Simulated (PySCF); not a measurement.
Bonds: In1-N4, In1-N9, N4-C5, N4-In6, In6-N9, N9-C10. In1 carries H2, H3; N4 carries H11; C5 carries H12, H13, H14; In6 carries H7, H8; N9 carries H15; C10 carries H16, H17, H18.

Geometry: PBE0-D3(BJ)/def2-SVP; GIAO shifts from PySCF 2.14, gas phase, scalar relativity only through the core potential, averaged over equivalent atoms.

At wB97X-D/pcSseg-1 (def2-TZVP on In) (228 basis functions, 57 s wall time on 1 thread of an Arm Neoverse V1, shared host):
```tsv
atoms	δ (ppm)
H2/H3/H7/H8	4.99
H12/H13/H14/H16/H17/H18	2.71
H11/H15	0.49
N4/N9	29.7
C5/C10	38.4
```

References, each an isolated molecule treated in the same way: ¹H (σ = 31.38 ppm) and ¹³C (σ = 184.54 ppm) vs TMS; NH3 for ¹⁵N (σ = 263.98 ppm).

Question: What do these become at PBE0/pcSseg-1 (def2-TZVP on In)?

Answer: 
| atoms | δ at PBE0/pcSseg-1 (def2-TZVP on In) | change |
| --- | --- | --- |
| H2/H3/H7/H8 | 5.08 | +0.09 |
| H12/H13/H14/H16/H17/H18 | 2.75 | +0.04 |
| H11/H15 | 0.64 | +0.15 |
| N4/N9 | 35.5 | +5.8 |
| C5/C10 | 38.5 | +0.1 |

Referencing at the same level of theory: ¹H (σ = 31.27 ppm) and ¹³C (σ = 184.41 ppm) vs TMS; NH3 for ¹⁵N (σ = 265.67 ppm).

The largest change is at N4/N9 (nitrogen bonded to C, 2 In, H). Cost: 228 basis functions, 54 s wall time on 1 thread of an Arm Neoverse V1, shared host.

In is described by an effective core potential, so it has no shielding of its own here; spin–orbit effects on the atoms bonded to it, which can be large, are absent, and the values of these neighbours are rough. Experimental scales use liquid or dissolved standards, which lie at an offset from isolated NH3 (liquid NH3: subtract about 20 ppm).
